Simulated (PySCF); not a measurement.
Species: C₂H₅FO₂Si.
Z-matrix (Å and degrees, GFN2-xTB geometry), rows numbered from 1:
```
O 
C   1  1.1921
O   2  1.3137  1  125.17
Si  3  1.6723  2  122.12  1    -0.19
C   4  1.9121  3   99.69  2  -179.95
F   5  1.3797  4  109.63  3   179.74
H   2  1.1034  1  123.92  3   179.99
H   4  1.4579  3  109.52  2    62.76
H   4  1.4578  3  109.51  2   -62.63
H   5  1.0939  4  113.08  3   -62.02
H   5  1.0938  4  113.13  3    61.47
```

Theory: B3LYP/def2-SVPD in PySCF (dipole) on a GFN2-xTB geometry, gas phase.

Masses are those of the commonest isotopes; rigid-rotor values at the optimised geometry. The values belong to one conformer with, in the numbering `[O:1]=[CH:2][O:3][SiH2:4][CH2:5][F:6]`, O1–C2–O3–Si4 0°, C2–O3–Si4–C5 180°, O3–Si4–C5–F6 180°.

**Question.** Give the principal moments of inertia and the rotational constants in GHz.

**Answer.** Ia = 41.76, Ib = 411.66, Ic = 444.24 u·Å²; 505379 MHz·u·Å²/I gives 12102, 1228 and 1138 MHz, that is A = 12.102, B = 1.2277, C = 1.1376 GHz.

**Question.** Classify the top.

**Answer.** A near-prolate asymmetric top. Ray's parameter κ = (2B − A − C)/(A − C) = -0.984; −1 is the prolate and +1 the oblate limit.

**Question.** Is it planar, by Δ = Ic − Ia − Ib?

**Answer.** Not planar: Δ = Ic − Ia − Ib = -9.18 u·Å². For a rigid frame Δ = −2 Σ m c², so Σ m c² = 4.59 u·Å² lies off the ab plane, practically all of it from hydrogen. The atom farthest from that plane is 1.22 Å away.

**Question.** Give the other two planar moments, Paa and Pbb, and the rms extents of the mass along the axes.

**Answer.** Paa = Σ m a² = (Ib + Ic − Ia)/2 = 407.07 and Pbb = Σ m b² = (Ia + Ic − Ib)/2 = 37.17 u·Å². With the mass M = 108.00 u, the rms extents √(P/M) along a, b and c are 1.94, 0.59, 0.21 Å.

**Question.** Give the coordinates in the principal-axis frame, origin at the centre of mass.

**Answer.** The sense of each axis is arbitrary; atoms in the order of the calculation.
| atom | mass (u) | a (Å) | b (Å) | c (Å) |
| --- | --- | --- | --- | --- |
| O1 | 15.995 | 2.698 | 0.597 | 0.000 |
| C2 | 12.000 | 2.217 | -0.494 | 0.002 |
| O3 | 15.995 | 0.929 | -0.752 | 0.000 |
| Si4 | 27.977 | -0.222 | 0.461 | -0.001 |
| C5 | 12.000 | -1.811 | -0.603 | -0.002 |
| F6 | 18.998 | -2.919 | 0.219 | 0.003 |
| H7 | 1.008 | 2.806 | -1.426 | 0.005 |
| H8 | 1.008 | -0.099 | 1.248 | -1.222 |
| H9 | 1.008 | -0.101 | 1.248 | 1.220 |
| H10 | 1.008 | -1.904 | -1.234 | -0.891 |
| H11 | 1.008 | -1.902 | -1.241 | 0.881 |

**Question.** Where do the levels up to J = 4 lie, in MHz?

**Answer.** Above 0(0,0):
J = 1: 1(0,1) 2365, 1(1,1) 13240, 1(1,0) 13330
J = 2: 2(0,2) 7095, 2(1,2) 17880, 2(1,1) 18150, 2(2,1) 50773, 2(2,0) 50774
J = 3: 3(0,3) 14189, 3(1,3) 24841, 3(1,2) 25381, 3(2,2) 57869, 3(2,1) 57872, 3(3,1) 112467, 3(3,0) 112467
J = 4: 4(0,4) 23644, 4(1,4) 34120, 4(1,3) 35021, 4(2,3) 67330, 4(2,2) 67338, 4(3,2) 121929, 4(3,1) 121929, 4(4,1) 198364, 4(4,0) 198364
The levels of one J sum to (2J + 1)J(J + 1)(A + B + C)/3.

**Question.** Which types of transition are allowed, and where do some lines up to J = 5 fall?

**Answer.** The dipole components are |μa| = 0.16 D, |μb| = 2.18 D, |μc| = 0.00 D; the mirror of this Cs structure is the ab plane, so μc vanishes by symmetry and there are no c-type lines. Intensities carry the squares of the components, which stand as 0.01 : 1.00 (a : b). Some lines, for components of 0.1 D or more:

| type | branch | J(Ka,Kc) | MHz | lower level (cm⁻¹) |
| --- | --- | --- | --- | --- |
| a | Q | 3(1,2) ← 3(1,3) | 540 | 0.829 |
| a | R | 3(0,3) ← 2(0,2) | 7094 | 0.237 |
| a | R | 4(3,2) ← 3(3,1) | 9462 | 3.751 |
| a | R | 4(1,3) ← 3(1,2) | 9640 | 0.847 |
| b | Q | 4(1,3) ← 4(0,4) | 11377 | 0.789 |
| a | R | 5(2,4) ← 4(2,3) | 11825 | 2.246 |
| a | R | 5(1,4) ← 4(1,3) | 12049 | 1.168 |
| b | R | 2(1,2) ← 1(0,1) | 15515 | 0.079 |
| b | R | 3(1,3) ← 2(0,2) | 17745 | 0.237 |
| b | R | 2(2,1) ← 1(1,0) | 37444 | 0.445 |
| b | Q | 4(3,2) ← 4(2,3) | 54599 | 2.246 |
| b | R | 3(3,1) ← 2(2,0) | 61693 | 1.694 |
| b | R | 4(3,2) ← 3(2,1) | 64057 | 1.930 |
| b | Q | 5(4,1) ← 5(3,2) | 76434 | 4.462 |

**Question.** Estimate the classical rotational partition function at 25 K, 50 K and 100 K.

**Answer.** Point group Cs, symmetry number σ = 1; q = (√π/σ)·√((kT/h)³/(ABC)), k/h = 20836.6 MHz/K: 5130 at 25 K, 14500 at 50 K, 41000 at 100 K.

Stationary, but not proved a minimum. Constants of a rigid frame at the computed geometry: no zero-point averaging, no centrifugal distortion.

On Arm Neoverse N1, one thread, shared host, this took 34 s of wall time. This is the B3LYP/def2-SVPD job that gave the dipole, with the excitations it also computed.
